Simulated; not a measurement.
Cost and result for the atomization energy of CH₃F₂GaSe (`C[Se][Ga]([F])[F]`) (8 atoms, 7 bonds).

Cartesian coordinates in Å:
```
C 1.1547 -0.1329 -0.8734
Se -0.4532 -1.2362 -0.6308
Ga -1.4305 0.0445 0.9845
F -0.6490 1.4823 1.5943
F -2.9688 -0.2936 1.7237
H 1.6629 0.0164 0.0747
H 1.7912 -0.7008 -1.5494
H 0.8927 0.8203 -1.3235
```

Total charge 0; spin multiplicity 1. Correlated methods include outer-core shells of Ga, Se, which these sets cover unevenly. Scalar relativity is left out up to krypton. Geometry: relaxed with PBE0-D4/def2-TZVP. It is one conformer, not always the lowest. Program: an electronic-structure code. All runs use 4 threads of an Arm Neoverse V1 on a shared host. Times are those of one run each, without the atoms' runs, and a repeat can differ threefold. Electronic energies, without spin–orbit coupling; frozen cores. CCSD(T)/CBS adds CCSD(T) − MP2 in def2-TZVPP to the MP2 limit, and its time is that of the two runs behind it. T1 = 0.013. With those shells the extrapolation isn't a true limit. B3LYP takes the VWN-RPA correlation (the form of Gaussian; ORCA's B3LYP/G).

CCSD(T)/CBS is a level of theory with its own doubt, some kJ/mol a heavy atom from the limit and from the frozen cores, so smaller differences don't rank the functionals.

```json
{"level": "LDA (SPW92)/def2-TZVPP", "functions": "231", "wall time": "1.8 s", "atomization (kJ/mol)": "3213.2", "difference from CCSD(T)/CBS": "421.5", "per bond": "60.2"}
{"level": "revPBE-D4/def2-TZVPP", "functions": "231", "wall time": "2.6 s", "atomization (kJ/mol)": "2743.8", "difference from CCSD(T)/CBS": "-47.9", "per bond": "-6.8"}
{"level": "BLYP-D4/def2-TZVPP", "functions": "231", "wall time": "2.8 s", "atomization (kJ/mol)": "2754.8", "difference from CCSD(T)/CBS": "-36.9", "per bond": "-5.3"}
{"level": "PBE-D4/def2-TZVPP (with forces)", "functions": "231", "wall time": "3 s", "atomization (kJ/mol)": "2830.0", "difference from CCSD(T)/CBS": "38.3", "per bond": "5.5"}
{"level": "B3LYP-D4/def2-TZVPP (with forces)", "functions": "231", "wall time": "6.5 s", "atomization (kJ/mol)": "2743.9", "difference from CCSD(T)/CBS": "-47.8", "per bond": "-6.8"}
{"level": "PBE-QIDH/def2-TZVPP", "functions": "231", "wall time": "7.5 s", "atomization (kJ/mol)": "2763.7", "difference from CCSD(T)/CBS": "-28.0", "per bond": "-4.0"}
{"level": "ωB97X-V/def2-TZVPP", "functions": "231", "wall time": "11 s", "atomization (kJ/mol)": "2783.0", "difference from CCSD(T)/CBS": "-8.7", "per bond": "-1.2"}
{"level": "B97M-V/def2-TZVPP", "functions": "231", "wall time": "13 s", "atomization (kJ/mol)": "2769.0", "difference from CCSD(T)/CBS": "-22.7", "per bond": "-3.2"}
{"level": "ωB97M-V/def2-TZVPP (with forces)", "functions": "231", "wall time": "16 s", "atomization (kJ/mol)": "2756.8", "difference from CCSD(T)/CBS": "-34.9", "per bond": "-5.0"}
{"level": "CCSD(T)/def2-SVP", "functions": "121", "wall time": "17 s", "atomization (kJ/mol)": "2619.0", "difference from CCSD(T)/CBS": "-172.7", "per bond": "-24.7"}
{"level": "MP2/def2-QZVPP", "functions": "439", "wall time": "27 s", "atomization (kJ/mol)": "2854.0", "difference from CCSD(T)/CBS": "62.3", "per bond": "8.9"}
{"level": "CCSD(T)/def2-TZVPP", "functions": "231", "wall time": "5 min", "atomization (kJ/mol)": "2725.9", "difference from CCSD(T)/CBS": "-65.8", "per bond": "-9.4"}
{"level": "CCSD(T)/CBS(def2)", "functions": "–", "wall time": "5.4 min", "atomization (kJ/mol)": "2791.7", "difference from CCSD(T)/CBS": "0.0", "per bond": "0.0"}
```

Leaving LDA and LC-ωPBE aside and taking each functional with its dispersion term where it has one, the values, not all of them listed here, spread over 180.8 kJ/mol, from BHLYP-D4 to PBE-D4. LDA lies +401.2 kJ/mol from PBE without D4, its usual overbinding. In def2-TZVPP, CCSD(T) changes the Hartree–Fock value by +738.8 kJ/mol (the triples alone add +51.1 kJ/mol) and MP2 changes it by +827.3 kJ/mol; breaking electron pairs costs correlation energy, which Hartree–Fock lacks. From BLYP to BHLYP (50 % exact exchange), in def2-TZVPP and without D4, the atomization energy moves by −92.9 kJ/mol: exact exchange takes away binding that semilocal exchange gives to molecules.

For some Ge, Se and Sn compounds the MP2-based and the directly extrapolated limit differ by 10 to 25 kJ/mol.
